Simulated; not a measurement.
Species: Li I. Configuration: [He] 2s1 (the NIST ground configuration).

Method: non-relativistic Kohn-Sham, r2SCAN, spin-polarised, spherical densities, point nucleus; open shells are filled with parallel spins first; meta-GGA in the generalised Kohn-Sham scheme; computed with a radial shooting solver on a logarithmic mesh with Libxc functionals.

Energy parts (eV):
| part | energy |
|---|---|
| total | -203.537 |
| kinetic | 202.452 |
| electron-nucleus | -466.794 |
| Hartree | 110.478 |
| exchange-correlation | -49.673 |

Orbitals (lengths in bohr, moments of r in powers of bohr; r(90%) holds 90 % of the orbital's charge):
orbital,occ.,eigenvalue (eV),r(90%)
1s up,1,-53.2823,1.04
1s down,1,-53.1176,1.05
2s up,1,-3.2651,5.93

The highest occupied level is 2s up at -3.265 eV. The density falls to 0.001 e/bohr^3 at r = 4.18 bohr. Spin moment in Bohr magnetons: 1. Virial ratio -V/T = 2.00536.

The run behind this took 0.18 s on one thread (processor not recorded).
